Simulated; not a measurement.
Reactions of C2H7BSe (`B[Se]CC`).

Isolated molecules relaxed with PBE0-D4/def2-TZVP; ΔE leaves out vibrations. CBS: MP2 limit from def2 TZ/QZ plus the TZ coupled-cluster correction, frozen cores. This one scheme is used for every species. Elements past krypton have def2 core potentials. For Ge, Se, Sn outer-core shells are correlated without core-valence functions, which leaves a few kJ/mol of doubt a bond. Scalar relativity is left out up to krypton. One conformer a species, not always the lowest. Close contacts that the SMILES don't draw, and that count in the energies: H···Al 1.94 Å in `B[Se][AlH][CH3]`.

Question: Order these by ΔE at CCSD(T)/CBS, lowest first. (Best estimate.)
A. `B[Se]CC` + `C[CH2][Sn][CH3]` → `B[Se]C` + `C[CH2][Sn][CH2]C`
B. `B[Se]CC` + `C[CH](C)[GeH3]` → `B[CH](C)[GeH3]` + `CC[Se]C`
C. `B[Se]CC` + `BC1C[SiH2]1` → `BC1(B)C[SiH2]1` + `CC[SeH]`
D. `B[Se]CC` + CH₃SH → `BSC` + `CC[SeH]`
E. `B[Se]CC` + `[CH3][AlH][CH2]F` → `B[Se][AlH][CH3]` + `CCCF`
F. `B[Se]CC` + orthosilicic acid → `BO[Si](O)(O)O` + `CC[SeH]`
G. `B[Se]CC` + `OC[SiH2]F` → `B[Se][SiH2]F` + `CCCO`
H. `B[Se]CC` + `CNCF` → `BN(C)CF` + `CC[SeH]`

Answer: E (-167.1 kJ/mol), G (-80.9 kJ/mol), H (-42.6 kJ/mol), F (-26.1 kJ/mol), D (-5.2 kJ/mol), A (+15.7 kJ/mol), C (+55.2 kJ/mol), B (+80.6 kJ/mol).

Largest T1 diagnostic: 0.014, for `BSC`.

Wall-clock times of runs on species here (6 to 15 atoms): PBE0-D4/def2-TZVP relaxation (22 runs), 2.7 s to 1.9 min each on 2 to 4 threads, plus one NVIDIA H100 GPU for one of the runs; PBE0-D4/def2-TZVP vibrational analysis (15 runs), 7.5 s to 12 min each on 2 to 4 threads. They ran on various AMD EPYC, Arm Neoverse and Intel Xeon processors (where recorded). Some hosts and some GPUs were shared with other jobs. The program was a development build.
